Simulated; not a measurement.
Results of a calculation; reference values are marked as such.
Question: Ionisation of Cm+, [Rn] 5f7 7s2, to Cm2+, [Rn] 5f8, under several functionals. Scalar-relativistic Kohn-Sham, spin-polarised, spherical densities, finite nucleus; open shells are filled with parallel spins first (spin-orbit coupling, left out, can overturn this in heavy ions); a radial shooting solver on a logarithmic mesh with Libxc functionals. Known Delta-SCF values: MS2 meta-GGA 11.866 eV; AM05 11.713 eV; PBE 11.972 eV. What does PBEsol give, and what is its highest occupied eigenvalue?

Answer: 11.832 eV by Delta-SCF; the 7s eigenvalue is -10.267 eV. NIST: 12.4 eV (semi-empirical).

Cost: 20 timed runs behind this took 0.34 to 0.65 s of wall time each (median 0.39 s), on one thread (processor not recorded).
